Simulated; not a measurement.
Fm I, 100 electrons, occupied as [Hg] 5f12 6p5 7s2 7p1 (not the ground configuration). Calculated with a radial shooting solver on a logarithmic mesh with Libxc functionals: Dirac Kohn-Sham, exchange-only LDA, spin-unpolarised, spherical densities, finite nucleus; open shells fill j = l - 1/2 first; Fermi nuclear charge, rms radius 5.89 fm (estimated from 0.836 A^(1/3) + 0.57 fm).

Unscreened Slater integrals over Kohn-Sham orbitals (hartree). Large and small components are both included. Empty in this configuration: 7p3/2.

\begin{tabular}{lr}
integral & value \\ \hline
F0(7p1/2,7p1/2) & 0.18835 \\
F0(7p1/2,7s1/2) & 0.21360 \\
G1(7p1/2,7s1/2) & 0.13034 \\
F0(7p1/2,5f7/2) & 0.24696 \\
G4(7p1/2,5f7/2) & 0.0079975 \\
F0(7p1/2,5f5/2) & 0.24742 \\
G2(7p1/2,5f5/2) & 0.0084781 \\
F0(7p1/2,7p3/2) & 0.16397 \\
G2(7p1/2,7p3/2) & 0.078429 \\
F0(7s1/2,7s1/2) & 0.25515 \\
F0(7s1/2,5f7/2) & 0.32548 \\
G3(7s1/2,5f7/2) & 0.017892 \\
F0(7s1/2,5f5/2) & 0.32643 \\
G3(7s1/2,5f5/2) & 0.016453 \\
F0(7s1/2,7p3/2) & 0.17869 \\
G1(7s1/2,7p3/2) & 0.075586 \\
F0(5f7/2,5f7/2) & 0.81363 \\
F2(5f7/2,5f7/2) & 0.39730 \\
F4(5f7/2,5f7/2) & 0.25771 \\
F6(5f7/2,5f7/2) & 0.18868 \\
F0(5f7/2,5f5/2) & 0.82790 \\
F2(5f7/2,5f5/2) & 0.40498 \\
F4(5f7/2,5f5/2) & 0.26297 \\
G2(5f7/2,5f5/2) & 0.40428 \\
G4(5f7/2,5f5/2) & 0.26261 \\
G6(5f7/2,5f5/2) & 0.19239 \\
F0(5f7/2,7p3/2) & 0.19650 \\
F2(5f7/2,7p3/2) & 0.021942 \\
G2(5f7/2,7p3/2) & 0.0052955 \\
G4(5f7/2,7p3/2) & 0.0046354 \\
F0(5f5/2,5f5/2) & 0.84284 \\
F2(5f5/2,5f5/2) & 0.41344 \\
F4(5f5/2,5f5/2) & 0.26886 \\
F0(5f5/2,7p3/2) & 0.19676 \\
F2(5f5/2,7p3/2) & 0.020976 \\
G2(5f5/2,7p3/2) & 0.0050040 \\
G4(5f5/2,7p3/2) & 0.0043852 \\
F0(7p3/2,7p3/2) & 0.14781 \\
F2(7p3/2,7p3/2) & 0.077156 \\
\end{tabular}

Run time: the calculation behind this took 0.2 s on one thread (processor not recorded).
